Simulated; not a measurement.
Ir I, 77 electrons, occupied as [Xe] 4f14 5d7 6s2. Calculated with a radial shooting solver on a logarithmic mesh with Libxc functionals: scalar-relativistic Kohn-Sham, r2SCAN, spin-polarised, spherical densities, finite nucleus; open shells are filled with parallel spins first (spin-orbit coupling, left out, can overturn this in heavy ions); meta-GGA in the generalised Kohn-Sham scheme; Fermi nuclear charge, rms radius 5.4032 fm.

Unscreened Slater integrals over Kohn-Sham orbitals (cm^-1). They are taken over the spin-up orbitals.

\begin{tabular}{lr}
integral & value \\ \hline
F0(6s,6s) & 70697 \\
F0(6s,5d) & 83586 \\
G2(6s,5d) & 21297 \\
F0(6s,5p) & 88827 \\
G1(6s,5p) & 6365.0 \\
F0(5d,5d) & 118310 \\
F2(5d,5d) & 60132 \\
F4(5d,5d) & 39364 \\
F0(5d,5p) & 138250 \\
F2(5d,5p) & 66394 \\
G1(5d,5p) & 78755 \\
G3(5d,5p) & 48462 \\
F0(5p,5p) & 173420 \\
F2(5p,5p) & 93408 \\
\end{tabular}

Derived for the open shells (J is the average intra-shell exchange parameter used in DFT+U). 5d: Racah B = F2/49 - 5 F4/441 = 780.9 cm^-1, C = 35 F4/441 = 3124 cm^-1, C/B = 4.00, F4/F2 = 0.655, J = (F2 + F4)/14 = 7107 cm^-1.

Time and hardware: the calculation behind this took 0.28 s on one thread (processor not recorded).
